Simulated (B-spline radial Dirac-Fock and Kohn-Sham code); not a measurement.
## Core and valence levels of Es⁷⁸⁺

System: the Es⁷⁸⁺ ion, 1s2 2s2 2p6 3s2 3p6 3d3; nuclear rms radius 5.8505 fm (A = 252).

Model: Dirac-Fock energy differences between relaxed states, corrected for Breit and QED terms. Program: a radial atomic solver. Electron correlation is not included. Energies are counted from the vacuum level.

All terms are in eV, carry their sign (relaxation lowers the binding energy) and add up to the binding energy; ⟨r⟩ is the mean radius of the orbital in the initial state.

```
  subshell  −ε (Koopmans)  relaxation    Breit      QED  binding energy  ⟨r⟩ (bohr)
    K (1s)       146177.6      -49.71  -622.22  -334.41        145171.3       0.012
   L1 (2s)        33515.4      -13.29   -80.70   -59.15         33362.3       0.050
L2 (2p1/2)        32648.6      -17.67  -131.05    -7.36         32492.5       0.040
L3 (2p3/2)        27023.4      -12.58   -63.98    -8.67         26938.2       0.051
   M1 (3s)        12880.6       -1.85   -19.46   -15.32               ?       0.126
M2 (3p1/2)        12518.6       -2.42   -31.52    -2.61         12482.0       0.117
M3 (3p3/2)        11046.2       -1.64   -15.25    -2.91         11026.4       0.134
 M4,5 (3d)        10440.8       -2.22    -9.81     0.18         10429.0       0.119
```

Question: Which binding energy belongs in the row of M1 (3s)?

Answer: 12844.0 eV, the sum of the terms in that row (to rounding).

For the deepest level, K (1s), the Breit terms make up -0.429 % of the binding energy, QED -0.230 % and orbital relaxation -0.034 %.

Spin-orbit splittings: 2p 5554.4 eV, 3p 1455.6 eV.

Going to the tabulated ground configuration of the next ion removes an electron from M4,5 (3d), computed at 10429.0 eV. NIST lists 10590 ± 120 eV as the ionisation energy of this species (theoretical), +161.04 eV from the computed value. Where a p, d or f shell is open in either ion the computed value averages over both j values and all terms, while the table refers to the lowest levels; that difference holds spin-orbit splitting (largest in heavy or highly charged ions), term energies where several electrons share open shells, and correlation, and it can reach 10 % or more.
